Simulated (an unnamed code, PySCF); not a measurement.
CH6Cl3NSi2 (SMILES CN([SiH2]Cl)[SiH](Cl)Cl), singlet, at a GFN2-xTB geometry. Base run: CASSCF(4,3)/STO-3G in PySCF.

Input for PySCF:
```python
from pyscf import gto, scf, mcscf
import numpy

mol = gto.Mole()
mol.atom = '''
    Si    1.316906   -1.142655    0.658608
    Cl    2.867829   -0.402183   -0.377115
    N    -0.149986   -0.926785   -0.262037
    C    -0.151509   -1.576247   -1.568547
    Si   -1.420575    0.215317   -0.004496
    Cl   -1.431073    0.806448    1.907231
    Cl   -1.208934    1.810894   -1.211831
    H     1.184400   -0.440558    1.919414
    H     1.484351   -2.587516    0.787029
    H    -1.171990   -1.738697   -1.909792
    H     0.349262   -2.540852   -1.504658
    H     0.367235   -0.965323   -2.310494
    H    -2.675920   -0.457058   -0.304386
'''
mol.basis = 'sto-3g'
mol.charge = 0
mol.spin = 0
mol.verbose = 4
mol.build()

mf = scf.RHF(mol)
mf.kernel()
mc = mcscf.CASSCF(mf, 3, 4)
mc.fix_spin_(ss=0.0)
mc.kernel()
occ = numpy.linalg.eigvalsh(mc.fcisolver.make_rdm1(mc.ci, mc.ncas, mc.nelecas))[::-1]
ss = mc.fcisolver.spin_square(mc.ci, mc.ncas, mc.nelecas)[0]
print('natural occupations', occ.round(4), ' <S^2>', round(ss, 4))
```

Programs used: unnamed code, PySCF; a row that names a program was run with it.

Variants of this job, named by their change:

```csv
change,ΔE vs base (mEh),natural occupations,<S^2> of the state
base,0.000,2.00 1.99 0.01,0.00
orbitals = fixed (CASCI),[?],2.00 2.00 0.00,0.00
"code = unnamed; correction = SC-NEVPT2, all electrons",-182.2,-,-
conv_tol = 1e-5,0.000,2.00 1.99 0.01,0.00
solver = newton,-3.585,2.00 1.98 0.02,0.00
"active space = 8 electrons, 8 orbitals",-54.075,1.99 1.99 1.98 1.98 0.02 0.02 0.02 0.01,0.00
correction = SC-NEVPT2,-182.6,2.00 1.99 0.01,0.00
code = unnamed,-3.555,-,-
"active space = 2 electrons, 3 orbitals",[?],[?],0.00
orbitals = fixed (CASCI); correction = SC-NEVPT2,[?],2.00 2.00 0.00,0.00
start = MP2 natural orbitals,-3.585,2.00 1.98 0.02,0.00
```

Q: Some entries are withheld; supply them.

A: 
- orbitals = fixed (CASCI), ΔE vs base (mEh): 8.331
- active space = 2 electrons, 3 orbitals, ΔE vs base (mEh): 1.059
- active space = 2 electrons, 3 orbitals, natural occupations: 1.99 0.01 0.00
- orbitals = fixed (CASCI); correction = SC-NEVPT2, ΔE vs base (mEh): -179.8

Active orbitals are taken around the Fermi level unless the row says otherwise; CASSCF can end in different local minima, and two programs can end on different orbitals. State-averaged rows give the lowest state.
